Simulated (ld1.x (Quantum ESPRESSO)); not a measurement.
## mendelevium (Md): TM pseudisation with Wu–Cohen, scalar-relativistic reference atom.

* Element: Md
* Generator: ld1.x (Quantum ESPRESSO) 7.5
* Type: norm-conserving Troullier–Martins (Kleinman–Bylander form)
* Functional: Wu–Cohen
* Relativity: scalar-relativistic
* Frozen core: [Xe] 4f14 5d10
* Valence charge: 23
* Reference configuration: 5f13 6s2 6p6 6d0 7s2 7p0
* Partial waves: 6s (bound): rc 1.20 bohr; 6p (bound): rc 2.70 bohr; 6d (bound, empty): rc 4.20 bohr; 5f (bound): rc 1.35 bohr
* Local potential: all-electron potential smoothed inside 3.80 bohr (lloc = -1)
* Core correction: a·sin(br)/r model core, default radius (core density twice the valence density)

Occupied shells without a wave of their own: 7s. They enter only through the test configuration that unscreens the potential, and ld1.x also counts them in the model core charge.

Poles of the logarithmic derivatives, all-electron (AE) and pseudo (PS). s: poles at 0.0, 2.6 (AE) and 0.3, 3.1 (PS) Ry. p: poles at -1.8, 0.8, 3.8 (AE) and -1.8, 1.0, 4.2 (PS) Ry. d: poles at 0.2, 2.1 (AE) and 0.2, 2.4 (PS) Ry. f: poles at 1.6, 4.1 (AE) and 1.8, 5.0 (PS) Ry. Test radius 4.55 bohr.

- Cutoffs needed: 160 Ry and 260 Ry (the cutoffs (Ry, on a coarse ladder) from which the occupation-weighted sum of valence levels, in a spherical-Bessel basis at the reference potential, stays within 10 and 1 mRy of its value at 400 Ry)
- Ghost test: no extra level below or beside the all-electron valence levels (s, p, d, f tested) (spherical-Bessel basis up to 400 Ry, 20 bohr box)
- Configuration tests: 1 of 7 tests not solved or not reliable; not counted: 5f13 6s2 6p6 6d1 7s1 7p0 (solver errors, printed error -4926 eV)

The potential misses its own reference levels by up to 1.3 eV, so it is not fit for use. ld1.x takes every shell without a wave as core, so the model core holds the 7s electrons as well and exchange and correlation see them twice. This cancels in the reference configuration, but the file is broken for other ones, and its errors say nothing about a proper core correction.

Run time: the calculation behind this needed 3.9 s on one thread (processor not recorded).
